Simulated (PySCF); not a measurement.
**SMILES FB(F)c1ccccn1, C₅H₄BF₂N**

Geometry:
| atom | x (Å) | y (Å) | z (Å) |
| --- | --- | --- | --- |
| F1 | 3.110 | -1.265 | -0.462 |
| B2 | 2.399 | -0.178 | -0.275 |
| F3 | 3.112 | 0.935 | -0.237 |
| C4 | 0.842 | -0.156 | -0.107 |
| C5 | 0.159 | 1.051 | 0.087 |
| C6 | -1.219 | 1.039 | 0.231 |
| C7 | -1.880 | -0.177 | 0.180 |
| C8 | -1.122 | -1.327 | -0.014 |
| N9 | 0.186 | -1.322 | -0.153 |
| H10 | 0.714 | 1.976 | 0.122 |
| H11 | -1.764 | 1.960 | 0.381 |
| H12 | -2.952 | -0.236 | 0.288 |
| H13 | -1.590 | -2.302 | -0.060 |

Method: quadratic response PBE0/aug-cc-pVDZ first hyperpolarisability, Taylor convention, gas phase in PySCF. Geometry: GFN2-xTB.

Task: Give the tensor of the static β(0;0,0) in the axes of these coordinates.

Result: In au, Taylor convention; rows are the first index (the induced dipole):
|  | xx | yy | zz | xy | xz | yz |
| --- | --- | --- | --- | --- | --- | --- |
| x | -108.3 | +39.9 | +21.7 | +11.1 | +17.8 | -0.8 |
| y | +11.1 | -4.5 | -12.0 | +39.9 | -0.8 | -2.2 |
| z | +17.8 | -2.2 | -11.1 | -0.8 | +21.7 | -12.0 |

Norm of βᵢ = ⅓ Σⱼ (βᵢⱼⱼ + βⱼᵢⱼ + βⱼⱼᵢ): 47.3 au, hyper-Rayleigh value 45.4 au.

A run of the PySCF calculation behind this (13 atoms in its input) took 58 s of wall time on one thread of Intel Xeon Platinum 8375C, with a peak memory of 0.85 GiB. The host was shared, so the time is rough.
